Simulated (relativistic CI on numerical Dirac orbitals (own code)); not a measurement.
# Forbidden transitions in Lr³⁴⁺

Calculated at this level of theory: Dirac-Coulomb-Breit CI, orbitals from a KLI potential per configuration, QED by a radiative potential, unscaled Slater integrals (own radial code, finite nucleus).

Configurations in the expansion (outside the closed core [Kr] 4d10 4f14): 5s²5p⁶5d, 5s²5p⁶5f, 5s²5p⁵5d², 5s²5p⁶5g, 5s²5p⁶6s, 5s²5p⁵5d5f, 5s5p⁶5d², 5s²5p⁶6p, 5s²5p⁵5d5g, 5s5p⁶5d5f, 5s²5p⁶6d, 5s²5p⁵5d6s, 5p⁶5d³, 5p⁵5d⁴, 5p⁵5d³5f. Double excitations out of closed p, d and f shells are left out; levels of such configurations are missing from the list, as are those of other unlisted configurations, and high levels can miss mixing partners. These lack a partner that the ground configuration has and come out too high: 5s²5p⁵5d5g, 5s²5p⁵5d6s.

```
λ vac (nm)                    Lower                    Upper  Type   A (s⁻¹)        gf  Branching (%)
    4.9570     5s²5p⁵5d² ⁴D°5/2 [8]  5s²5p⁵5d6s ⁴F°9/2 [140]    E2  2.57e+07  9.45e-05            9.1
    4.9883     5s²5p⁵5d² ⁴F°5/2 [5]  5s²5p⁵5d6s ²F°7/2 [128]    E2  3.88e+07  1.16e-04            2.4
    5.0056     5s²5p⁵5d² ⁴G°9/2 [9]  5s²5p⁵5d6s ⁴F°9/2 [140]    E2  4.50e+07  1.69e-04           16.0
    5.0068       5s²5p⁶5d ²D3/2 [1]      5s²5p⁶6s ²S1/2 [34]    E2  1.57e+08  1.18e-04           39.5
    5.0119     5s²5p⁵5d² ²G°7/2 [6]  5s²5p⁵5d6s ²F°7/2 [128]    E2  6.90e+07  2.08e-04            4.3
    5.0155    5s²5p⁵5d² ⁴F°7/2 [10]  5s²5p⁵5d6s ⁴F°9/2 [140]    E2  4.49e+07  1.69e-04           15.9
    5.0539    5s²5p⁵5d² ⁴P°5/2 [12]  5s²5p⁵5d6s ⁴F°9/2 [140]    E2  1.48e+07  5.65e-05            5.2
    5.0726   5s²5p⁵5d² ²H°11/2 [13]  5s²5p⁵5d6s ⁴F°9/2 [140]    E2  4.29e+07  1.66e-04           15.2
    5.5503   5s²5p⁵5d² ²H°11/2 [13]  5s²5p⁵5d6s ²F°7/2 [128]    E2  8.17e+07  3.02e-04            5.1
    5.5532   5s²5p⁵5d² ⁴G°11/2 [22]  5s²5p⁵5d6s ⁴F°9/2 [140]    E2  6.92e+07  3.20e-04           24.6
    5.5562       5s²5p⁶5d ²D5/2 [2]      5s²5p⁶6s ²S1/2 [34]    E2  1.65e+08  1.53e-04           41.6
    5.6187    5s²5p⁵5d² ²F°7/2 [25]  5s²5p⁵5d6s ⁴F°9/2 [140]    E2  9.94e+06  4.71e-05            3.5
    5.6478    5s²5p⁵5d² ⁴F°9/2 [26]  5s²5p⁵5d6s ⁴F°9/2 [140]    E2  1.25e+07  5.99e-05            4.4
    8.2898   5s²5p⁵5d5f ⁴I15/2 [86]  5s²5p⁵5d5f ²I13/2 [187]    M1  1.48e+07  2.14e-04           20.8
    8.4124   5s²5p⁵5d² ⁴G°11/2 [22]    5s²5p⁵5d² ²G°9/2 [50]    E2  1.81e+06  1.92e-05            5.5
    8.4124   5s²5p⁵5d² ⁴G°11/2 [22]    5s²5p⁵5d² ²G°9/2 [50]    M1  1.52e+07  1.62e-04           45.9
    8.5619   5s²5p⁵5d² ²H°11/2 [13]    5s²5p⁵5d² ²H°9/2 [43]    E2  1.76e+06  1.93e-05            5.5
    8.5619   5s²5p⁵5d² ²H°11/2 [13]    5s²5p⁵5d² ²H°9/2 [43]    M1  1.48e+07  1.63e-04           46.2
    8.6036    5s²5p⁵5d² ²G°7/2 [14]    5s²5p⁵5d² ²H°9/2 [43]    E2  9.71e+05  1.08e-05            3.0
    8.6036    5s²5p⁵5d² ²G°7/2 [14]    5s²5p⁵5d² ²H°9/2 [43]    M1  1.02e+06  1.13e-05            3.2
    8.6314    5s²5p⁵5d² ⁴F°9/2 [26]    5s²5p⁵5d² ²G°9/2 [50]    E2  2.45e+06  2.73e-05            7.4
    8.6314    5s²5p⁵5d² ⁴F°9/2 [26]    5s²5p⁵5d² ²G°9/2 [50]    M1  7.34e+06  8.19e-05           22.1
    8.8100    5s²5p⁵5d² ²F°7/2 [16]    5s²5p⁵5d² ²H°9/2 [43]    E2  1.16e+06  1.35e-05            3.6
    8.8100    5s²5p⁵5d² ²F°7/2 [16]    5s²5p⁵5d² ²H°9/2 [43]    M1  1.35e+06  1.57e-05            4.2
    8.8206  5s²5p⁵5d5f ⁴H13/2 [101]  5s²5p⁵5d5f ²I13/2 [187]    M1  6.30e+06  1.03e-04            8.8
    8.9430    5s²5p⁵5d² ²G°9/2 [19]    5s²5p⁵5d² ²H°9/2 [43]    E2  1.92e+06  2.30e-05            6.0
    8.9430    5s²5p⁵5d² ²G°9/2 [19]    5s²5p⁵5d² ²H°9/2 [43]    M1  6.72e+06  8.05e-05           20.9
    8.9990    5s²5p⁵5d² ⁴S°3/2 [18]    5s²5p⁵5d² ⁴P°1/2 [42]    M1  1.03e+07  2.51e-05            2.3
    9.1073    5s²5p⁵5d² ²F°7/2 [28]    5s²5p⁵5d² ²G°9/2 [50]    E2  1.22e+06  1.51e-05            3.7
    9.1073    5s²5p⁵5d² ²F°7/2 [28]    5s²5p⁵5d² ²G°9/2 [50]    M1  1.48e+06  1.84e-05            4.5
```

Terms are leading LS components. Brackets give the number of a level in order of energy, since labels repeat. The list gives strong lines, with weight on those to low levels, among the lowest 200 of 1745 levels, so that lines to higher ones, which can be the strongest, are missing. Levels whose partners in the same complex of configurations lie outside the list can be far off, and so can their lines. Rates are taken at the computed energies, electric ones in the length gauge.

At this charge energies of transitions that change n are usually good to better than 1 %, and those within a shell (Δn = 0) to a few per cent.

LS names give the leading component of a level, which can be under half, so a name can repeat, a term be missing and a line seem to break the LS rules.

The run behind this took 1.7 s of wall time on one thread of Arm Neoverse V2. The host was shared with other jobs, which can slow a run.
